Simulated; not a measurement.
The numbers below are computed, except where a source is named.
Valence configurations of Np+ (all share [Rn]). Code: a radial shooting solver on a logarithmic mesh with Libxc functionals. Model: Dirac Kohn-Sham, LDA (Slater exchange, Perdew-Wang correlation), spin-unpolarised, spherical densities, finite nucleus; open shells fill j = l - 1/2 first; Fermi nuclear charge, rms radius 5.7436 fm. Energies are relative to 5f4 6d1 7s1; eigenvalues in eV.

| valence | E (eV) | e(5f5/2) | e(6d3/2) | e(7p1/2) | e(7s1/2) |
|---|---|---|---|---|---|
| 5f5 7s1 | -1.268 | -7.701 | - | - | -9.057 |
| 5f4 6d1 7s1 | 0.000 | -10.663 | -8.379 | - | -9.630 |
| 5f4 6d2 | 1.381 | -9.345 | -7.496 | - | - |
| 5f3.5 6d1.5 7s1 | 1.417 | -12.285 | -8.886 | - | -9.896 |
| 5f4 7s1 7p1 | 2.453 | -13.046 | - | -7.237 | -10.829 |
| 5f3 6d1 7s2 | 2.831 | -15.549 | -10.413 | - | -10.809 |
| 5f4 6d1 7p1 | 3.388 | -11.605 | -9.116 | -6.787 | - |
| 5f3 6d1 7s1 7p1 | 6.595 | -16.473 | -11.136 | -7.553 | -11.352 |
| 5f3 6d1 7p2 | 10.433 | -17.363 | -11.825 | -7.978 | - |
| 5f2 6d1 7s1 7p2 | 18.037 | -22.751 | -14.003 | -8.706 | -12.969 |

NIST lists [Rn] 5f4 6d1 7s1 as the ground configuration; this level of theory puts 5f5 7s1 lower, by 1.268 eV. The energies are those of spherical spin-averaged densities, not of single terms.

Time and hardware: 10 timed runs behind this needed 0.2 to 0.22 s of wall time each (median 0.22 s), on one thread (processor not recorded).
